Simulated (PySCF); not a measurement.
C$_{3}$H$_{5}$O, doublet (typed; the unrestricted solution is spin-contaminated), geometry from GFN2-xTB.

Here is a job for PySCF.
```python
from pyscf import gto, scf, mp

mol = gto.M(
    atom='''
O     0.253309    0.185265    1.342228
C     0.029683    0.074760    0.137911
C    -0.050627    1.204155   -0.721500
C    -0.176417   -1.273658   -0.516814
H    -0.094675   -2.061920    0.225998
H    -0.246583    1.097264   -1.773129
H     0.086963    2.191279   -0.316161
H     0.572085   -1.426964   -1.291670
H    -1.160096   -1.313318   -0.980454
''',
    basis='pcseg-0',
    charge=0,
    spin=1,
    verbose=4,
)

mf = scf.UHF(mol)
mf.kernel()

pt = mp.MP2(mf, frozen=4)
pt.kernel()
print('E(MP2) = %.10f' % pt.e_tot)
```

Problem. What does this run give for the number of basis functions, total energy?

Solution. 
The number of basis functions is 46 and the total energy comes out as -191.1311 Eh.

These values belong to the state on which the SCF converged, which isn't shown to be the lowest.
